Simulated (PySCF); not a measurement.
Al2(mu-NH2)2(F)4 (Al2F4H4N2), SMILES [NH2][Al]([F])[F].[NH2][Al]([F])[F] (of the two monomers; the molecule is their bridged dimer), neutral, multiplicity 1.

The structure is a stationary point at B3LYP-D3(BJ)/def2-SVP. The isomer is the one that the SMILES or the coordinates give; other isomers of the formula were not compared. One conformer was computed; it need not be the lowest.

Two levels are set side by side: TDA-PBE/def2-SVPD (PySCF) and TDA-ωB97X/def2-SVPD (PySCF). Vertical, same geometry. The lowest singlet is HOMO→LUMO 100 % with PBE and HOMO→LUMO 79 % with the other functional; states are paired by order. Differences are taken from unrounded values.

```json
[
 {"quantity": "lowest singlet excitation (eV)", "TDA-ωB97X": "8.75"},
 {"quantity": "lowest triplet excitation (TDA) (eV)", "TDA-ωB97X": "8.46"},
 {"quantity": "first bright state (f over 0.05) (eV)", "TDA-ωB97X": "9.29"},
 {"quantity": "its oscillator strength", "TDA-ωB97X": "0.33"}
]
```

Q: What does TDA-PBE give, and how far is it from TDA-ωB97X? (Estimate from the structure and the level; the computed values follow.)

A: 
```csv
quantity,TDA-PBE,TDA-PBE minus TDA-ωB97X
lowest singlet excitation (eV),6.89,-1.86
lowest triplet excitation (TDA) (eV),6.75,-1.71
first bright state (f over 0.05) (eV),7.42,-1.87
its oscillator strength,0.13,-0.20
```

A lower first singlet is the usual sign of a functional without exact exchange. Differences between two approximate levels are no errors against the true value.

Rough cost on one machine, each run with all the roots and properties that it gave: TDA-ωB97X against TDA-PBE about 6 times.
